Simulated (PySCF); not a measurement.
**CH7FGeO2Si**

The system: CH7FGeO2Si, a small molecule; neutral, singlet. The structure, one conformer, was relaxed in the gas phase by PBE0-D3(BJ)/def2-SVP. No frequency run checks that it is a minimum.

SMILES: O[C](F)([GeH3])O[SiH3]

```xyz
13

C    -0.579   -0.555    0.036
O     0.562   -0.443   -0.722
Si    2.094   -0.066   -0.109
Ge   -1.656    1.121    0.099
O    -1.358   -1.562   -0.423
F    -0.161   -0.843    1.343
H     2.684   -1.214    0.635
H     2.904    0.220   -1.322
H     2.022    1.135    0.770
H    -2.874    0.907    1.007
H    -0.753    2.228    0.666
H    -2.090    1.471   -1.331
H    -0.778   -2.306   -0.647
```
(Å; atoms numbered from 1)

Shieldings: GIAO PBE0/pcSseg-1. Shifts are against computed references at the same level: C TMS (σ 184.4 ppm), H TMS (σ 31.27 ppm), Si TMS (σ 352.0 ppm). Core levels by delta-SCF with SCAN, pcX-2 on the ionised atom and pcseg-1 elsewhere, spin-free X2C (2p3/2 is the spin-free 2p value less a third of a first-order spin-orbit splitting); from the vacuum level, for chosen atoms.

Problem. Give the NMR and core-level values of the distinct atoms.

Solution. 
```tsv
atoms	bonded to	σ (ppm)	δ (ppm)	core level (eV)
C1	1 F + 1 Ge + 2 O	58.5	125.9	1s 295.54
O2	1 C + 1 Si	220.4	-	1s 538.71
Si3	1 O + 3 H	388.8	-36.8	2p3/2 107.85
Ge4	1 C + 3 H	1567.3	-	-
O5	1 C + 1 H	196.6	-	1s 539.66
F6	1 C	234.0	-	1s 692.29
H7 H8 H9	1 Si	26.44	4.82	-
H10 H11 H12	1 Ge	27.16	4.11	-
H13	1 O	28.65	2.62	-
```

Values are those of this one static structure, with the three H of a rotating XH3 group averaged; atoms that internal rotation interchanges would show their mean in an NMR spectrum.

Problem. Which of O2, O5 holds its core electrons tightest, and by how much against the loosest?

Solution. O5 (bonded to 1 C + 1 H), by 0.95 eV over O2 (bonded to 1 C + 1 Si).

Problem. By CAM-B3LYP/def2-SVPD (TDDFT singlets, Tamm-Dancoff triplets, ionisation by delta-SCF), where does absorption start, and what does vertical ionisation take?

Solution. The lowest singlet lies at 7.34 eV (f 0.014), the strongest of the first 6 at 8.29 eV (f 0.205), the lowest triplet at 7.04 eV; vertical ionisation takes 10.40 eV.

Shieldings and excitations lack spin-orbit coupling, which matters at and next to atoms heavier than Zn.

The 3 runs behind this took 2.9 min in all, one thread each of Arm Neoverse V1 on a shared host, launched as `OMP_NUM_THREADS=1 python cluster_run.py task.json out`.
